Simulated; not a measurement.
Basis sets compared for NbCpOF2 (C5H5F2NbO). Total charge 0; singlet. Geometry PBE0-D4/def2-SVP. The program on 2 threads of AMD EPYC 7R13 on a shared host and a share (18 GiB) of an NVIDIA H100 80GB HBM3; times are rough, and most runs start from earlier orbitals.

```xyz
14

Nb   -0.186   -0.483    1.285
C     0.045   -0.779   -1.245
C     1.216   -0.157   -0.761
C     0.856    1.104   -0.213
C    -0.546    1.256   -0.357
C    -1.046    0.084   -0.980
H    -0.019   -1.775   -1.684
H     2.219   -0.583   -0.772
H     1.531    1.824    0.249
H    -1.132    2.110   -0.020
H    -2.094   -0.125   -1.196
O    -0.304    0.658    2.533
F     1.221   -1.629    1.776
F    -1.762   -1.504    1.384
```

In the def2 sets Nb takes a core potential; there is no spin–orbit coupling.

Binding counts from free atoms (Nb sextet, C triplet, H doublet, O triplet, F doublet) in the same basis, without a counterpoise term.

```
                          level  functions  energy (Eh)  HOMO (eV)  LUMO (eV)  binding per atom (eV)  wall time
                PBE-D4/def2-SVP        168    -524.8321      -6.58      -2.75                   5.37      3.6 s
               PBE-D4/def2-TZVP        318    -525.3836      -6.58      -2.79                   5.28        7 s
               B97M-V/def2-TZVP        318    -525.7832      -6.83      -2.66                   5.08        7 s
               PBE0-D4/def2-SVP        168    -524.7934      -7.80      -1.93                   5.17      5.5 s
PBE0-D4/def2-TZVP (with forces)        318    -525.3449      -7.72      -1.91                   5.10      2.9 s
```

Question: Estimate the rows for PBE-D4/def2-TZVPD, B97M-V/def2-TZVPD, PBE0-D4/def2-TZVPD.

Answer: 
| level | functions | energy (Eh) | HOMO (eV) | LUMO (eV) | binding per atom (eV) | wall time |
| --- | --- | --- | --- | --- | --- | --- |
| PBE-D4/def2-TZVPD | 390 | -525.3873 | -6.59 | -2.81 | 5.28 | 7 s |
| B97M-V/def2-TZVPD | 390 | -525.7862 | -6.84 | -2.68 | 5.08 | 11 s |
| PBE0-D4/def2-TZVPD | 390 | -525.3485 | -7.72 | -1.91 | 5.10 | 8 s |
